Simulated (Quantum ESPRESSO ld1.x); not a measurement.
Input (ld1.x (Quantum ESPRESSO 7.5)):

```
 &input
    zed=95.0,
    iswitch=1,
    rel=2,
    dft='PZ',
    config='[Rn] 5f6 7s2',
    rel_dist='energy',
    verbosity='high',
    lsmall=.true.,
    prefix='ld1',
    max_out_wfc=37,
    file_charge='ld1.rho',
 /
```

Command: `OMP_NUM_THREADS=1 ld1.x < ld1.in > ld1.out`

It prints (banner and zero overlaps left out):

```
     Program LD1 v.7.5 starts

     --------------------------- All-electron run ----------------------------

     dirac relativistic calculation

     atomic number is 95.00
     dft =PZ   lsd =0 sic =0 latt =0  beta=0.20 tr2=1.0E-14
     Exchange-correlation= PZ
                           (   1   1   0   0   0   0   0)
     mesh =2145 r(mesh) =  99.29777 a.u. xmin = -8.00 dx = 0.00800
     1 Ry =  13.60569312 eV, c = 137.03599908

     n l j   nl                  e(Ry)          e(Ha)          e(eV)
     Spin orbit split results
     1 0 0.5 1S 1( 2.00)   -9206.160470182   -4603.080235091-125256.1941983
     2 0 0.5 2S 1( 2.00)   -1741.165677691    -870.582838845 -23689.7658870
     2 1 0.5 2P 1( 2.00)   -1680.528926324    -840.264463162 -22864.7608559
     2 1 1.5 2P 1( 4.00)   -1350.202049372    -675.101024686 -18370.4347378
     3 0 0.5 3S 1( 2.00)    -444.555581108    -222.277790554  -6048.4868127
     3 1 0.5 3P 1( 2.00)    -417.037022846    -208.518511423  -5674.0777538
     3 1 1.5 3P 1( 4.00)    -340.282968851    -170.141484426  -4629.7856492
     4 0 0.5 4S 1( 2.00)    -115.876469405     -57.938234703  -1576.5796829
     4 1 0.5 4P 1( 2.00)    -103.383120307     -51.691560154  -1406.5990090
     4 1 1.5 4P 1( 4.00)     -83.026785325     -41.513392662  -1129.6369621
     3 2 1.5 3D 1( 4.00)    -297.321115329    -148.660557665  -4045.2598542
     3 2 2.5 3D 1( 6.00)    -282.039345023    -141.019672511  -3837.3407770
     5 0 0.5 5S 1( 2.00)     -26.698840405     -13.349420202   -363.2562293
     5 1 0.5 5P 1( 2.00)     -21.723647594     -10.861823797   -295.5652827
     5 1 1.5 5P 1( 4.00)     -16.682810725      -8.341405362   -226.9812031
     4 2 1.5 4D 1( 4.00)     -63.323932031     -31.661966015   -861.5659866
     4 2 2.5 4D 1( 6.00)     -59.623593878     -29.811796939   -811.2203212
     6 0 0.5 6S 1( 2.00)      -4.517190657      -2.258595329    -61.4595099
     5 2 1.5 5D 1( 4.00)      -9.431195712      -4.715597856   -128.3179546
     5 2 2.5 5D 1( 6.00)      -8.680777303      -4.340388651   -118.1079921
     4 3 2.5 4F 1( 6.00)     -33.663294325     -16.831647162   -458.0124521
     4 3 3.5 4F 1( 8.00)     -32.672169744     -16.336084872   -444.5275152
     6 1 0.5 6P 1( 2.00)      -3.051649072      -1.525824536    -41.5198008
     6 1 1.5 6P 1( 4.00)      -2.226444182      -1.113222091    -30.2923163
     5 3 2.5 5F 1( 6.00)      -1.030894897      -0.515447449    -14.0260396
     5 3 3.5 5F 1( 0.00)      -0.939387305      -0.469693652    -12.7810154
     7 0 0.5 7S 1( 2.00)      -0.778966382      -0.389483191    -10.5983775
     Averaged results
     1 0     1S 1( 2.00)   -9206.160470182   -4603.080235091-125256.1941983
     2 0     2S 1( 2.00)   -1741.165677691    -870.582838845 -23689.7658870
     2 1     2P 1( 6.00)   -1460.311008356    -730.155504178 -19868.5434438
     3 0     3S 1( 2.00)    -444.555581108    -222.277790554  -6048.4868127
     3 1     3P 1( 6.00)    -365.867653516    -182.933826758  -4977.8830174
     4 0     4S 1( 2.00)    -115.876469405     -57.938234703  -1576.5796829
     4 1     4P 1( 6.00)     -89.812230319     -44.906115159  -1221.9576444
     3 2     3D 1(10.00)    -288.152053145    -144.076026573  -3920.5084079
     5 0     5S 1( 2.00)     -26.698840405     -13.349420202   -363.2562293
     5 1     5P 1( 6.00)     -18.363089681      -9.181544841   -249.8425630
     4 2     4D 1(10.00)     -61.103729139     -30.551864570   -831.3585873
     6 0     6S 1( 2.00)      -4.517190657      -2.258595329    -61.4595099
     5 2     5D 1(10.00)      -8.980944666      -4.490472333   -122.1919771
     4 3     4F 1(14.00)     -33.096937422     -16.548468711   -450.3067739
     6 1     6P 1( 6.00)      -2.501512479      -1.250756239    -34.0348111
     5 3     5F 1( 6.00)      -0.978604844      -0.489302422    -13.3145972
     7 0     7S 1( 2.00)      -0.778966382      -0.389483191    -10.5983775

     final scf error:  5.0E-15 reached in  40 iterations

     Etot =  -61011.360445 Ry,  -30505.680223 Ha, -830101.847237 eV

     Ekin =   76294.560522 Ry,   38147.280261 Ha, 1038040.377418 eV
     Encl = -158902.532630 Ry,  -79451.266315 Ha,-2161979.095428 eV
     Eh   =   22582.410649 Ry,   11291.205324 Ha,  307249.349264 eV
     Exc  =    -985.798986 Ry,    -492.899493 Ha,  -13412.478491 eV
```

Run on one thread of a shared host, so times are rough (Intel(R) Xeon(R) Processor @ 2.60GHz): 0.99 s of CPU time, 1 s wall, 40 iterations on 2145 mesh points.
